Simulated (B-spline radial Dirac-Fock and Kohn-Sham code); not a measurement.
Method: relativistic Hartree-Fock (Dirac-Fock) wave functions, averaged over the configuration. Computed with a radial B-spline solver.

Q: This computed X-ray form factor belongs to an atom or ion in its tabulated ground configuration. Which?

| sin θ/λ (Å⁻¹) | f₀ |
| --- | --- |
| 0.1 | 17.929 |
| 0.15 | 17.840 |
| 0.18 | 17.771 |
| 0.23 | 17.628 |
| 0.28 | 17.454 |
| 0.34 | 17.204 |
| 0.42 | 16.808 |
| 0.79 | 14.309 |
| 0.98 | 12.836 |

A: Sn³²⁺, with 18 electrons in [Ne] 3s2 3p6. f₀ tends to the number of electrons as s goes to zero, which the first rows give only roughly, and the rate of fall reflects the nuclear charge, 50.

Q: This computed X-ray form factor belongs to an atom or ion in its tabulated ground configuration. Which?

```csv
sin θ/λ (Å⁻¹),f₀
0.04,10.998
0.08,10.992
0.13,10.979
0.17,10.964
0.42,10.786
0.54,10.651
0.85,10.181
1.36,9.157
2.16,7.406
```

A: Ba⁴⁵⁺, with 11 electrons in [Ne] 3s1. f₀ tends to the number of electrons as s goes to zero, which the first rows give only roughly, and the rate of fall reflects the nuclear charge, 56.

Q: This computed X-ray form factor belongs to an atom or ion in its tabulated ground configuration. Which?

| sin θ/λ (Å⁻¹) | f₀ |
| --- | --- |
| 0.11 | 32.854 |
| 0.14 | 32.765 |
| 0.17 | 32.655 |
| 0.33 | 31.734 |
| 0.99 | 24.363 |
| 1.53 | 18.248 |
| 1.9 | 15.016 |
| 3.68 | 6.504 |
| 5.71 | 4.207 |

A: Re⁴²⁺, with 33 electrons in [Ar] 3d10 4s2 4p3. f₀ tends to the number of electrons as s goes to zero, which the first rows give only roughly, and the rate of fall reflects the nuclear charge, 75.

Q: This computed X-ray form factor belongs to an atom or ion in its tabulated ground configuration. Which?

```
sin θ/λ (Å⁻¹)      f₀
         0.15  77.509
         0.35  63.018
          0.5  53.688
          0.9  36.863
          1.1  31.300
            2  16.873
          3.5   9.930
            5   5.989
            6   4.907
```

A: Ac⁶⁺, with 83 electrons in [Xe] 4f14 5d10 6s2 6p3. f₀ tends to the number of electrons as s goes to zero, which the first rows give only roughly, and the rate of fall reflects the nuclear charge, 89.
